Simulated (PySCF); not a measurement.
B(H)3(PH3) (BH6P), SMILES B.P (of its parts, which are bonded in the computed structure), neutral, multiplicity 1. Atoms are numbered in the order given.

```xyz
8

B      0.0000     0.0000     1.3790
H     -1.0142     0.5855     1.6651
H      0.0000    -1.1711     1.6651
H      1.0142     0.5855     1.6651
P      0.0000     0.0000    -0.5507
H     -1.0758    -0.6211    -1.2100
H      1.0758    -0.6211    -1.2100
H      0.0000     1.2422    -1.2100
```

Geometry optimised at B3LYP-D3(BJ)/def2-TZVP. The isomer is the one that the SMILES or the coordinates give; other isomers of the formula were not compared.

All values below come from CAM-B3LYP/def2-TZVPD (PySCF).

Mulliken values depend strongly on the basis, most of all with diffuse functions as here. ESP charges are fitted to the potential on shells at 1.4 to 2.0 van der Waals radii. Atomic charges (e):

```csv
atom,meta-Löwdin,ESP fit,Mulliken
B1,-0.60,-0.08,-0.03
H2,0.01,-0.10,-0.07
H3,0.01,-0.10,-0.07
H4,0.01,-0.10,-0.07
P5,0.55,0.31,0.02
H6,0.01,0.03,0.08
H7,0.01,0.03,0.08
H8,0.01,0.02,0.08
```
